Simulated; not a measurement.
C4H9NSi, SMILES [SiH3]N1CC=CC1.

Coordinates come from a r2SCAN-D4/def2-SVP optimisation. This is a generated structure with no PubChem entry under its InChIKey; it may be hypothetical. One conformer was computed; it need not be the lowest.

Two levels are set side by side: PBE/def2-SVPD and ωB97X-V/def2-SVPD. Energy differences of separate SCF runs at the same geometry; the states with an electron removed or added have multiplicity 2 and 2. Differences are taken from unrounded values.

```tsv
quantity	ωB97X-V	PBE	PBE minus ωB97X-V
vertical ionisation energy (eV)	8.20	7.80	-0.40
vertical singlet–triplet gap (eV)	4.37	4.11	-0.26
```
